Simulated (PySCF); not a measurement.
Intended: H$_{3}$ClO$_{2}$Si, singlet, at a GFN2-xTB geometry, PySCF with DF-MP2/cc-pVDZ.

Here is a job for PySCF.
```python
from pyscf import gto, scf, mp

mol = gto.M(
    atom='''
Si    0.153545   -0.236696    0.476307
O    -0.818316   -1.515991    0.384265
O    -0.623876    0.909879    1.322555
Cl    0.594312    0.502025   -1.357202
H     1.347537   -0.738391    1.116573
H    -1.760624   -1.438360    0.252561
H    -0.302314    1.804976    1.380445
''',
    basis='cc-pvdz',
    charge=0,
    spin=0,
    verbose=4,
)

mf = scf.RHF(mol)
mf = mf.density_fit(auxbasis='def2-universal-jkfit')
mf.kernel()

pt = mp.MP2(mf)
pt.kernel()
print('E(MP2) = %.10f' % pt.e_tot)
```

Output, abridged:

```
PySCF version 2.14.0

[INPUT] verbose = 4
[INPUT] num. atoms = 7
[INPUT] num. electrons = 50
[INPUT] charge = 0
[INPUT] spin (= nelec alpha-beta = 2S) = 0
[INPUT] symmetry False subgroup None
[INPUT] Mole.unit = angstrom
[INPUT] Symbol           X                Y                Z      unit          X                Y                Z       unit  Magmom
[INPUT]  1 Si     0.153545000000  -0.236696000000   0.476307000000 AA    0.290157997796  -0.447290614780   0.900089781213 Bohr   0.0
[INPUT]  2 O     -0.818316000000  -1.515991000000   0.384265000000 AA   -1.546393123350  -2.864807797306   0.726155609256 Bohr   0.0
[INPUT]  3 O     -0.623876000000   0.909879000000   1.322555000000 AA   -1.178954775689   1.719422116493   2.499266734674 Bohr   0.0
[INPUT]  4 Cl     0.594312000000   0.502025000000  -1.357202000000 AA    1.123086912543   0.948689757685  -2.564740075712 Bohr   0.0
[INPUT]  5 H      1.347537000000  -0.738391000000   1.116573000000 AA    2.546475872718  -1.395356762844   2.110017168084 Bohr   0.0
[INPUT]  6 H     -1.760624000000  -1.438360000000   0.252561000000 AA   -3.327097168336  -2.718106468529   0.477271119746 Bohr   0.0
[INPUT]  7 H     -0.302314000000   1.804976000000   1.380445000000 AA   -0.571290663622   3.410910301413   2.608662980025 Bohr   0.0

nuclear repulsion = 232.273053768692
number of shells = 29
number of NR pGTOs = 155
number of NR cGTOs = 79
basis = cc-pvdz
ecp = {}

******** <class 'pyscf.df.df_jk.DFRHF'> ********
method = DFRHF
initial guess = minao
damping factor = 0
level_shift factor = 0
DIIS = <class 'pyscf.scf.diis.CDIIS'>
diis_start_cycle = 1
diis_space = 8
diis_damp = 0
SCF conv_tol = 1e-09
SCF conv_tol_grad = None
SCF max_cycles = 50
direct_scf = False
Set gradient conv threshold to 3.16228e-05
Initial guess from minao.
******** <class 'pyscf.df.df.DF'> ********
auxbasis = def2-universal-jkfit
init E= -900.482927333194
  HOMO = -0.408631793733299  LUMO = 0.0810501740128649  gap/eV = 13.32493
cycle= 1 E= -899.962450274041  delta_E= 0.52  |g|= 0.659  |ddm|= 2.16
  HOMO = -0.439826705767379  LUMO = 0.163901942299251  gap/eV = 16.42829
cycle= 2 E= -900.032472202163  delta_E= -0.07  |g|= 0.354  |ddm|= 0.651
  HOMO = -0.461107515327565  LUMO = 0.167300005906019  gap/eV = 17.09984
cycle= 3 E= -900.055927412286  delta_E= -0.0235  |g|= 0.0456  |ddm|= 0.226
  HOMO = -0.463339214140174  LUMO = 0.174558489581683  gap/eV = 17.35808
cycle= 4 E= -900.05653212583  delta_E= -0.000605  |g|= 0.01  |ddm|= 0.0509
  HOMO = -0.462244602574913  LUMO = 0.173854697585244  gap/eV = 17.30914
cycle= 5 E= -900.056570857267  delta_E= -3.87e-05  |g|= 0.00219  |ddm|= 0.0155
  HOMO = -0.462536080630065  LUMO = 0.173884614188685  gap/eV = 17.31789
cycle= 6 E= -900.056573301682  delta_E= -2.44e-06  |g|= 0.000616  |ddm|= 0.00328
  HOMO = -0.46256569480516  LUMO = 0.173868609192141  gap/eV = 17.31826
cycle= 7 E= -900.056573552989  delta_E= -2.51e-07  |g|= 0.000161  |ddm|= 0.00122
  HOMO = -0.462564706382933  LUMO = 0.173877017169387  gap/eV = 17.31846
cycle= 8 E= -900.056573568092  delta_E= -1.51e-08  |g|= 7e-05  |ddm|= 0.000286
  HOMO = -0.46256882982506  LUMO = 0.173876318287186  gap/eV = 17.31855
cycle= 9 E= -900.056573569774  delta_E= -1.68e-09  |g|= 1.26e-05  |ddm|= 8.72e-05
  HOMO = -0.462570738302622  LUMO = 0.173876850765553  gap/eV = 17.31862
cycle= 10 E= -900.056573569862  delta_E= -8.78e-11  |g|= 2.78e-06  |ddm|= 2.25e-05
  HOMO = -0.462570414290651  LUMO = 0.173876769845529  gap/eV = 17.31861
Extra cycle  E= -900.056573569866  delta_E= -3.64e-12  |g|= 1.12e-06  |ddm|= 4.28e-06
converged SCF energy = -900.056573569866

******** <class 'pyscf.mp.dfmp2.DFRMP2'> ********
nocc = 25, nmo = 79
E(DFRMP2) = -900.677231205575  E_corr = -0.620657635708816
E(SCS-DFRMP2) = -900.658819483635  E_corr = -0.602245913769454
E_corr(same-spin) = -0.16447297970899
E_corr(oppo-spin) = -0.456184655999826
E(MP2) = -900.6772312056
```

Task: What went wrong, and how is it mended?

Result: frozen was left out, so core electrons are correlated in a valence basis. The run ends without an error, but with the wrong result: -900.67723 Eh against -900.65776 Eh for the correct input (-12.22 kcal/mol). Signs: MP2 correlation energy -0.6207 Eh in place of -0.6012 Eh. Mend: frozen=12.
```diff
-pt = mp.MP2(mf)
+pt = mp.MP2(mf, frozen=12)
 pt.kernel()
```
